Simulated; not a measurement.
Values are calculated unless marked as measured or tabulated.
All-electron atom: Th I in [Rn] 6d2 7s2.

Level of theory: scalar-relativistic Kohn-Sham, BLYP, spin-unpolarised, spherical densities, finite nucleus; Fermi nuclear charge, rms radius 5.7848 fm (a radial shooting solver on a logarithmic mesh with Libxc functionals).

Energy parts (eV):
| part | energy |
|---|---|
| total | -719324.37 |
| kinetic | 837550.01 |
| electron-nucleus | -1813165.48 |
| Hartree | 268657.07 |
| exchange-correlation | -12365.97 |

Orbitals (lengths in bohr, moments of r in powers of bohr; r(max) is where P^2 peaks):
| orbital | occ. | eigenvalue (eV) | r(max) | <r^4> | <r> | <r^2> |
|---|---|---|---|---|---|---|
| 1s | 2 | -109919.2 | 0.008453 | 2.202e-07 | 0.01410 | 0.0002786 |
| 2s | 2 | -20385.51 | 0.04996 | 0.00003047 | 0.05923 | 0.004174 |
| 2p | 6 | -17072.85 | 0.04243 | 0.00002714 | 0.05486 | 0.003689 |
| 3s | 2 | -5109.245 | 0.1412 | 0.001077 | 0.1528 | 0.02673 |
| 3p | 6 | -4183.773 | 0.1434 | 0.001264 | 0.1565 | 0.02842 |
| 3d | 10 | -3350.404 | 0.1171 | 0.0009739 | 0.1422 | 0.02364 |
| 4s | 2 | -1284.055 | 0.3150 | 0.02209 | 0.3318 | 0.1242 |
| 4p | 6 | -981.2868 | 0.3355 | 0.03039 | 0.3565 | 0.1443 |
| 4d | 10 | -666.3479 | 0.3390 | 0.03862 | 0.3707 | 0.1581 |
| 4f | 14 | -329.1345 | 0.2962 | 0.04686 | 0.3702 | 0.1610 |
| 5s | 2 | -282.6329 | 0.6597 | 0.4148 | 0.6974 | 0.5435 |
| 5p | 6 | -190.2807 | 0.7325 | 0.6834 | 0.7848 | 0.6910 |
| 5d | 10 | -90.6230 | 0.8342 | 1.457 | 0.9290 | 0.9800 |
| 6s | 2 | -45.6543 | 1.411 | 9.866 | 1.534 | 2.626 |
| 6p | 6 | -23.1254 | 1.676 | 23.41 | 1.877 | 3.963 |
| 7s | 2 | -4.2443 | 3.511 | 549.8 | 4.083 | 18.84 |
| 6d | 2 | -2.8943 | 2.435 | 268.4 | 3.165 | 11.88 |

The highest occupied level is 6d at -2.894 eV. The electron density at the nucleus is 5.731e+06 e/bohr^3 (large components only).

Cost: the calculation behind this took 0.19 s of wall time on one thread (processor not recorded).
